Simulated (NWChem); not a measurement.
System meant: BH$_{4}$OF; SMILES of its parts BF.O

Input file for NWChem:

```
start job
memory heap 200 mb stack 900 mb global 1100 mb
geometry units angstroms noautoz
  B     -0.690359     0.307182     0.000000
  H     -1.300781     0.209831     1.051038
  H     -1.300781     0.209831    -1.051038
  F      0.338168     1.219713     0.000000
  O      0.165701    -1.176419     0.000000
  H      0.748850    -1.172157     0.773098
  H      0.748850    -1.172157    -0.773098
end
basis spherical
  B library def2-svp
  H library def2-svp
  F library def2-svp
  O library def2-svp
end
dft
  xc xpbe96 cpbe96
  iterations 4
  mulliken
end
task dft energy
```

End of the output:

```
    Atom       Charge   Shell Charges
 -----------   ------   -------------------------------------------------------
    1 B    5     5.22   1.96  0.52  0.29  1.41  0.70  0.33
    2 H    1     1.07   0.66  0.39  0.03
    3 H    1     1.07   0.66  0.39  0.03
    4 F    9     9.05   1.98  0.99  0.72  3.21  2.14  0.01
    5 O    8     7.82   1.97  0.85  0.53  2.67  1.79  0.02
    6 H    1     0.88   0.55  0.16  0.17
    7 H    1     0.88   0.55  0.16  0.17

 center of mass
 --------------
 x =   0.02716397 y =   0.13342987 z =   0.00000000

 moments of inertia (a.u.)
 ------------------
         203.753318465462           0.000000000000           0.000000000000
           0.000000000000          56.524134233872           0.000000000000
           0.000000000000           0.000000000000         235.770204328639

     Multipole analysis of the density
     ---------------------------------

     L   x y z        total         alpha         beta         nuclear
     -   - - -        -----         -----         ----         -------
     0   0 0 0     -0.000000    -13.000000    -13.000000     26.000000

     1   1 0 0      1.174512      0.587256      0.587256      0.000000
     1   0 1 0     -1.274054     -0.637027     -0.637027     -0.000000
     1   0 0 1      0.000000      0.000000      0.000000      0.000000

     2   2 0 0    -13.958558    -21.508913    -21.508913     29.059268
     2   1 1 0     -2.605543      0.859690      0.859690     -4.324924
     2   1 0 1     -0.000000     -0.000000     -0.000000      0.000000
     2   0 2 0    -13.887496    -56.428252    -56.428252     98.969009
     2   0 1 1     -0.000000     -0.000000     -0.000000      0.000000
     2   0 0 2    -13.082348    -12.620416    -12.620416     12.158484

 ------------------------------------------------------------------------
 dft energy failed                                                                                  0
 ------------------------------------------------------------------------
 ------------------------------------------------------------------------
  current input line :
    23: task dft energy
 ------------------------------------------------------------------------
 ------------------------------------------------------------------------
 This type of error is most commonly associated with calculations not reaching convergence criteria
 ------------------------------------------------------------------------
 For more information see the NWChem manual at https://nwchemgit.github.io

0:dft energy failed:Received an Error in Communication
```

Question: What is wrong, and how is it mended?

Answer: The run did not converge; its last values are not results. Cause: the SCF was allowed too few iterations. This input runs:
```
start job
memory heap 200 mb stack 900 mb global 1100 mb
geometry units angstroms noautoz
  B     -0.690359     0.307182     0.000000
  H     -1.300781     0.209831     1.051038
  H     -1.300781     0.209831    -1.051038
  F      0.338168     1.219713     0.000000
  O      0.165701    -1.176419     0.000000
  H      0.748850    -1.172157     0.773098
  H      0.748850    -1.172157    -0.773098
end
basis spherical
  * library def2-svp
end
dft
  xc xpbe96 cpbe96
  iterations 150
  mulliken
end
task dft energy
```
It converges to -201.97961 Ha (PBE/def2-SVP).
